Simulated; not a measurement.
The numbers below are computed, except where a source is named.
Ionisation ladder of lutetium, from Lu LXVII to Lu LXXI. Each ion is in the ground configuration listed by NIST, and IE = E(next ion) - E(this ion), with E = 0 for the bare nucleus. Level of theory: Dirac Kohn-Sham, relativistic LDA (MacDonald-Vosko exchange, VWN5 correlation), spin-unpolarised, spherical densities, finite nucleus; open shells fill j = l - 1/2 first; Fermi nuclear charge, rms radius 5.37 fm (a radial shooting solver on a logarithmic mesh with Libxc functionals).

| species | configuration | IE, Delta-SCF (eV) | -e(HOMO) (eV) | HOMO | <r> HOMO (bohr) | IE, NIST (eV) | kind | error (eV) |
|---|---|---|---|---|---|---|---|---|
| Lu LXVII | [He] 2s2 2p1 | 17112.2 | 16931.2 | 2p1/2 | 0.0643 | 17120 | theory | -7.8 |
| Lu LXVIII | [He] 2s2 | 17614.6 | 17469.9 | 2s1/2 | 0.0778 | 17610 | theory | +4.6 |
| Lu LXIX | [He] 2s1 | 17889.8 | 17757.4 | 2s1/2 | 0.0775 | 17928.1 | theory | -38.2 |
| Lu LXX | [He] | 72336 | 71678 | 1s1/2 | 0.0193 | 72322.9 | theory | +13.0 |
| Lu LXXI | 1s1 | 73597 | 72989 | 1s1/2 | 0.0192 | 73804.4 | theory | -207.1 |

Reference values: NIST Atomic Spectra Database (exp. = measured, semi-emp. = semi-empirical, theory = theoretical value adopted there). The ionisation energy per charge of the ion left behind rises most, in proportion, at Lu LXX ([He]), from 259.27 to 1033.4 eV. Spin polarisation and multiplet splitting are left out, so open shells lie too high by an amount that depends on their filling.

Beside tabulated values, note that spin-unpolarised runs miss the spin-polarisation part of the exchange energy of open shells.

Run times: 5 timed runs behind this took 0.01 to 0.03 s of wall time each (median 0.01 s), on one thread (processor not recorded).
